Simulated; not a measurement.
Someone meant to run SVWN5/3-21G run with an electronic-structure code on C₂H₆ClSn (SMILES [CH3][Sn]([CH3])[Cl]), doublet, at a GFN2-xTB geometry (such geometries of metal compounds can be far from the true shape) (the spin is typed, not shown lowest) (all electrons, no relativity).

Input for the program:
Input:
```yaml
crystal:
  periodic: [false, false, false]
  atoms:
    - {symbol: Sn, position_ang: [-0.32957796, 0.23602977, 0.25975969]}
    - {symbol: C, position_ang: [-1.64327838, -1.40306982, -0.73696367]}
    - {symbol: H, position_ang: [-1.11988894, -1.66663730, -1.64973902]}
    - {symbol: H, position_ang: [-2.62897012, -1.01339805, -0.96369662]}
    - {symbol: H, position_ang: [-1.72080176, -2.26965413, -0.08994682]}
    - {symbol: C, position_ang: [0.20993063, 1.84047730, -1.33415105]}
    - {symbol: H, position_ang: [0.52437768, 1.27617614, -2.20544543]}
    - {symbol: H, position_ang: [1.02468414, 2.46197206, -0.98026560]}
    - {symbol: H, position_ang: [-0.65419935, 2.45088516, -1.56934430]}
    - {symbol: Cl, position_ang: [1.74434016, -0.92148691, 0.40571420]}
basis:
  gaussian:
  orbitals: 3-21G.json
hamiltonian:
  xc: {name: SVWN5}
magnetization: {spin_polarized: true, initial_magnetization: 1}
```
The basis file holds 3-21G in the JSON format of the Basis Set Exchange.

The log (banner, timings and long lists left out):

```
Error: YAML parse error: error: line 15 column 11: `gaussian:` is empty; name the basis at `orbitals`, or remove the key
  --> <input>:15:11
   |
13 |     - {symbol: Cl, position_ang: [1.74434016, -0.92148691, 0.40571420]}
14 | basis:
15 |   gaussian:
   |           ^ `gaussian:` is empty; name the basis at `orbitals`, or remove the key
16 |   orbitals: 3-21G.json
17 | hamiltonian:
   |
```

### Question
What went wrong, and how is it mended?

### Answer
The block under gaussian lost its indent. The program stops before any SCF cycle: `Error: YAML parse error: error: line 15 column 11: 'gaussian:' is empty; name the basis at 'orbitals', or remove the key`. Mend: indent orbitals under gaussian.
Input:
```diff
   gaussian:
-  orbitals: 3-21G.json
+    orbitals: 3-21G.json
 hamiltonian:
```
The mended run converges to -6528.96896 Eh.
